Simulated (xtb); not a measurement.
xtb input (GFN2-xTB):

```bash
xtb mol.xyz --gfn 2 --ohess tight --chrg 1 --uhf 0
```
mol.xyz:
```
9

F      0.69919951    -1.53512242     0.75639557
H     -0.30206035    -1.57008148     0.79115443
C      0.46373692     0.49083548    -0.25486737
O     -0.84955756     0.11393296    -0.11124182
H      0.91602578    -0.15954770    -1.09446459
H      1.04823268     0.28883737     0.64491346
H      0.57397916     1.49807177    -0.58904882
H     -1.30697344     0.30834507    -0.91016102
H     -1.28483572     0.47518746     0.72260994
```

Output:

```
           -------------------------------------------------
          |                Calculation Setup                |
           -------------------------------------------------

molecular fragmentation (1/2 indicates fragments):
112222222
# atoms in fragment 1/2:     2     7
 fragment masses (1/2) :       20.01       33.05
CMA distance (Bohr)    :   4.261
constraining FC (au)   :  0.0500

           -------------------------------------------------
          |                 G F N 2 - x T B                 |
           -------------------------------------------------

        Reference                      10.1021/acs.jctc.8b01176
      * Hamiltonian:
        H0-scaling (s, p, d)           1.850000    2.230000    2.230000
        zeta-weighting                 0.500000
      * Dispersion:
        s8                             2.700000
        a1                             0.520000
        a2                             5.000000
        s9                             5.000000
      * Repulsion:
        kExp                           1.500000    1.000000
        rExp                           1.000000
      * Coulomb:
        alpha                          2.000000
        third order                    shell-resolved
        anisotropic                    true
        a3                             3.000000
        a5                             4.000000
        cn-shift                       1.200000
        cn-exp                         4.000000
        max-rad                        5.000000

          ...................................................
          :                      SETUP                      :
          :.................................................:
          :  # basis functions                  18          :
          :  # atomic orbitals                  18          :
          :  # shells                           12          :
          :  # electrons                        22          :
          :  max. iterations                   250          :
          :  Hamiltonian                  GFN2-xTB          :
          :  restarted?                      false          :
          :  GBSA solvation                  false          :
          :  PC potential                    false          :
          :  electronic temp.          300.0000000     K    :
          :  accuracy                    1.0000000          :
          :  -> integral cutoff          0.2500000E+02      :
          :  -> integral neglect         0.1000000E-07      :
          :  -> SCF convergence          0.1000000E-05 Eh   :
          :  -> wf. convergence          0.1000000E-03 e    :
          :  Broyden damping             0.4000000          :
          :  net charge                          1          :
          :  unpaired electrons                  0          :
          ...................................................

[...]
     3   6 C        4   8 O                                       1.4560565 (max)
     3   6 C        5   1 H                                       1.0881847
     3   6 C        6   1 H                                       1.0881940
     3   6 C        7   1 H                                       1.0888852
     4   8 O        8   1 H                                       0.9782454
     4   8 O        9   1 H                                       1.0018540

 * 4 distinct bonds (by element types)

   Z      Z             #   av. dist./Å        max./Å        min./Å
   1 H    6 C           3     1.0884213     1.0888852     1.0881847
   1 H    8 O           2     0.9900497     1.0018540     0.9782454
   6 C    8 O           1     1.4560565     1.4560565     1.4560565
Molecule has no symmetry elements
It seems to be the C1 point group
   1 H    9 F           1     0.9389199     0.9389199     0.9389199

           -------------------------------------------------
          |               Frequency Printout                |
           -------------------------------------------------
 projected vibrational frequencies (cm⁻¹)
eigval :       -0.00    -0.00    -0.00    -0.00     0.00     0.00
eigval :       82.46   130.43   279.28   331.69   354.92   431.11
eigval :      928.08   964.31   980.42  1133.82  1177.47  1367.14
eigval :     1409.53  1420.85  1431.46  2923.95  3047.49  3067.42
eigval :     3071.98  3318.88  3680.89
 reduced masses (amu)
   1: 13.54   2: 13.77   3: 14.56   4: 10.11   5: 14.93   6: 13.72   7: 10.92   8:  2.06
   9: 14.86  10:  2.18  11:  3.07  12:  2.59  13:  1.55  14: 11.33  15:  3.08  16:  4.49
  17:  4.16  18:  2.43  19:  1.96  20:  1.54  21:  1.47  22:  1.88  23:  1.54  24:  1.73
  25:  1.98  26:  1.83  27:  1.90
 IR intensities (km·mol⁻¹)
   1: 14.48   2:  5.14   3: 18.63   4: 12.79   5:  3.74   6:  5.73   7:  0.41   8:  6.03
   9: 58.47  10:242.88  11:345.42  12:176.53  13: 90.51  14:130.71  15:220.92  16: 87.33
  17:  1.25  18:184.93  19: 50.25  20: 24.14  21: 28.99  22:******  23:  1.22  24:  2.98
  25: 10.99  26:134.90  27:196.19
 Raman intensities (Ä⁴*amu⁻¹)
   1:  0.00   2:  0.00   3:  0.00   4:  0.00   5:  0.00   6:  0.00   7:  0.00   8:  0.00
   9:  0.00  10:  0.00  11:  0.00  12:  0.00  13:  0.00  14:  0.00  15:  0.00  16:  0.00
  17:  0.00  18:  0.00  19:  0.00  20:  0.00  21:  0.00  22:  0.00  23:  0.00  24:  0.00
  25:  0.00  26:  0.00  27:  0.00
 output can be read by thermo (or use thermo option).
 writing <g98.out> molden fake output.
 recommended (thermochemical) frequency scaling factor: 1.0
           -------------------------------------------------
          |             Thermodynamic Functions             |
           -------------------------------------------------

c1  symmetry found (for desy threshold:  0.10E+00) used in thermo

          ...................................................
          :                      SETUP                      :
          :.................................................:
          :  # frequencies                          21      :
          :  # imaginary freq.                       0      :
          :  linear?                             false      :
          :  only rotor calc.                    false      :
          :  symmetry                               c1      :
          :  rotational number                       1      :
          :  scaling factor                  1.0000000      :
          :  rotor cutoff                   50.0000000 cm⁻¹ :
          :  imag. cutoff                  -20.0000000 cm⁻¹ :
          :.................................................:

    mode    ω/cm⁻¹     T·S(HO)/kcal·mol⁻¹    T·S(FR)/kcal·mol⁻¹   T·S(vib)
   ------------------------------------------------------------------------
       1     82.46    -1.14232 ( 88.09%)    -0.90765 ( 11.91%)    -1.11438
       2    130.43    -0.87646 ( 97.89%)    -0.77208 (  2.11%)    -0.87426
       3    279.28    -0.45858 ( 99.90%)    -0.54676 (  0.10%)    -0.45867
   ------------------------------------------------------------------------

   temp. (K)  partition function   enthalpy   heat capacity  entropy
                                   cal/mol     cal/K/mol   cal/K/mol   J/K/mol
 298.15  VIB   16.0                 1952.474     12.207     11.964
         ROT  0.400E+05              888.752      2.981     24.039
         INT  0.642E+06             2841.227     15.188     36.003
         TR   0.374E+27             1481.254      4.968     37.812
         TOT                        4322.4807    20.1564    73.8144   308.8395

       T/K    H(0)-H(T)+PV         H(T)/Eh          T*S/Eh         G(T)/Eh
   ------------------------------------------------------------------------
    298.15    0.688831E-02    0.787271E-01    0.350716E-01    0.436555E-01
   ------------------------------------------------------------------------

         :::::::::::::::::::::::::::::::::::::::::::::::::::::
Note: The following floating-point exceptions are signalling: IEEE_UNDERFLOW_FLAG IEEE_DENORMAL
normal termination of xtb
         ::                  THERMODYNAMIC                  ::
         :::::::::::::::::::::::::::::::::::::::::::::::::::::
         :: total free energy         -13.466405899252 Eh   ::
         ::.................................................::
         :: total energy              -13.510061428266 Eh   ::
         :: zero point energy           0.071838822738 Eh   ::
         :: G(RRHO) w/o ZPVE           -0.028183293724 Eh   ::
         :: G(RRHO) contrib.            0.043655529015 Eh   ::
         :::::::::::::::::::::::::::::::::::::::::::::::::::::

optimized geometry written to: xtbopt.xyz

           -------------------------------------------------
          | TOTAL ENERGY              -13.510061428266 Eh   |
          | TOTAL ENTHALPY            -13.431334294025 Eh   |
          | TOTAL FREE ENERGY         -13.466405899252 Eh   |
          | GRADIENT NORM               0.000374194991 Eh/α |
          | HOMO-LUMO GAP              10.901829226455 eV   |
           -------------------------------------------------

------------------------------------------------------------------------
------------------------------------------------------------------------
 total:
 SCF:
 ANC optimizer:
 analytical hessian:
```

It need not be the lowest isomer of its formula.
